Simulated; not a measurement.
Correlation energies from several functionals, in hartree. Species: Tl2+ [Xe] 4f14 5d10 6s1; Mn2+ [Ar] 3d5; Sr+ [Kr] 5s1. All-electron calculation, non-relativistic Kohn-Sham, r2SCAN, spin-polarised, spherical densities, point nucleus; meta-GGA in the generalised Kohn-Sham scheme. Program: a radial shooting solver on a logarithmic mesh with Libxc functionals. Every spin shell is full or empty, so the densities are truly spherical. Functionals are evaluated on that one density, not self-consistently.

| functional | Tl2+ | Mn2+ | Sr+ |
|---|---|---|---|
| PW92 | -8.3468 | -1.9773 | -3.4026 |
| PZ | -8.3531 | -1.9658 | -3.4006 |
| Chachiyo | -8.2566 | -1.9389 | -3.3550 |
| PBE | -4.9184 | -1.0075 | -1.8263 |
| PBEsol | -5.4992 | -1.1591 | -2.0860 |
| LYP | -4.3361 | -1.0337 | -1.8079 |
| P86 | -5.5187 | -1.1383 | -2.0809 |
| AM05 | -7.8709 | -1.8149 | -3.1477 |
| OP (B88) | -4.2585 | -0.99865 | -1.7456 |
| TPSS | -4.9148 | -1.0109 | -1.8280 |
| revTPSS | -4.9537 | -1.0282 | -1.8544 |
| SCAN | -4.9371 | -1.0018 | -1.8247 |
| r2SCAN | -4.9508 | -1.0084 | -1.8399 |
| B95 | -6.1055 | -1.1928 | -2.2081 |
| Tao-Mo | -4.8098 | -0.95000 | -1.7473 |

Timing: 3 timed runs behind this took 0.12 to 0.21 s of wall time each, on one thread (processor not recorded).
